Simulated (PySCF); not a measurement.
## Does the structure fit the spectrum?

A compound C₅H₁₃FSi₂ gives the data below (simulated from a calculation) and was assigned the structure `C[C@@H](F)/C=C\C([SiH3])[SiH3]`.

$^{13}$C{$^{1}$H} NMR (computed): δ 153.5 (C), 130.1 (C), 87.5 (CH2), 27.0 (CH2), 22.5 (CH3).

$^{1}$H NMR (400 MHz, computed): δ 5.27 (m, 2H), 4.21 (s, 3H), 3.91 (t, 3H), 1.92 (q, 2H), 1.73 (s, 3H).

[PySCF: NMR shieldings at PBE0/pcSseg-1/GIAO; geometry from GFN2-xTB; averaged over atoms made equivalent by symmetry, fast rotation or ring inversion; isolated molecule; no relativistic terms; single conformer]

Scale: TMS for $^{1}$H, $^{13}$C (reference shieldings calculated alike).

Question: Compare with the shifts computed for the proposed structure, pairing carbons in order of shift.

Answer: Atoms are numbered as in `[CH3:1][C@@H:2]([F:3])/[CH:4]=[CH:5]\[CH:6]([SiH3:7])[SiH3:8]`; H(Xn) means a hydrogen on atom n.

| atom | computed for proposal | given list | difference |
| --- | --- | --- | --- |
| C4 | 138.1 | 153.5 | -15.4 |
| C5 | 134.1 | 130.1 | +4.0 |
| C2 | 90.5 | 87.5 | +3.0 |
| C1 | 24.4 | 27.0 | -2.6 |
| C6 | 9.8 | 22.5 | -12.7 |

The rms difference is 9.3 ppm and the largest -15.4 ppm at C4 (alkene CH). The carbon types in order of shift don't match either: CH, CH, CH, CH3, CH for the proposal against C, C, CH2, CH2, CH3 in the data. The proposal doesn't fit.

Question: Which isomer fits?

Answer: SMILES C(=C(\C)C[SiH3])(/[SiH3])CF.

Carbon types of the structure: 2 × C, 2 × CH2, 1 × CH3, leaving 6 H on heteroatoms. δC 153.5, 130.1: fully substituted alkene carbon; the olefinic region. δC 87.5: allylic sp3 CH2 bonded to F; deshielded by the electronegative neighbour. δH 5.27: hydrogen on an allylic sp3 CH2 bonded to F; its carbon carries F, which withdraws density. δH 1.73: hydrogen on an allylic methyl carbon; allylic position.

Other isomers checked: C[Si@@H]([SiH3])[C@H]1C[C@H](F)C1 (rms 58.3 ppm).

The data come from this structure; uniqueness wasn't tested.

Splittings by $^{19}$F in the carbon and heteronuclear signals aren't shown, as no couplings were computed. Shifts are as computed. Against solution values, carbons near 30 ppm lie about +3 ppm off and those near 130 ppm about +5 ppm. Of 1309 compounds with measured shifts, 239 miss one by over three times the rms of a fit or turn the order of signals round; such compounds aren't used in these exercises. No couplings were computed; multiplicities are counted from neighbouring protons, with m where these are inequivalent, close in shift, in a saturated or five-membered ring or joined by F or P, and br s for small geminal =CH2 splittings.

Run times: 3 timed runs behind this (PBE0/pcSseg-1 NMR shielding; inputs of 21 atoms) needed 96 s to 2.1 min of wall time each, on one thread of Arm Neoverse N1 or Intel Xeon at 2.5 GHz. The hosts were shared with other jobs, which can slow a run.
